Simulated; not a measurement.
`BCB(O)F` + `C[CH2][ZnH]` → `[BH2][Zn][CH2]C` + `CB(O)F`  (formal exchange of groups at a B–C bond)

Computed with an electronic-structure code on PBE0-D4/def2-TZVP structures; ΔE is electronic, products minus reactants. CCSD(T)/CBS adds triple-zeta CCSD(T) − MP2 to the extrapolated MP2 energy (def2 sets, frozen cores). Functionals use def2-TZVPP. Scalar relativity is left out up to krypton. One conformer a species, not always the lowest.

```json
{"level": "B2PLYP", "ΔE (kJ/mol)": "33.9"}
{"level": "PBE", "ΔE (kJ/mol)": "34.8"}
```

(1) What does CCSD(T)/CBS give? (An estimate is asked.)

Largest T1 diagnostic among the species: 0.013.

Results:

(1) Computed: +32.2 kJ/mol. The listed levels differ from it by 1.7, 2.6 kJ/mol.

The D4 term adds +4.5 kJ/mol with B3LYP and +2.3 kJ/mol with PBE0; it sums over pairs of atoms, weighted by their polarisabilities, and B3LYP, whose exchange is more repulsive, gets the larger term.

B3LYP here is the variant with VWN-RPA as its local correlation; programs differ in this.

Wall-clock times of runs on species here: PBE0-D4/def2-TZVP vibrational analysis (3 runs), 71 s to 2.2 min each. They ran on 2 to 4 threads of Arm Neoverse V2 or Intel Xeon Platinum 8581C (where recorded). Some shared hosts; development build.
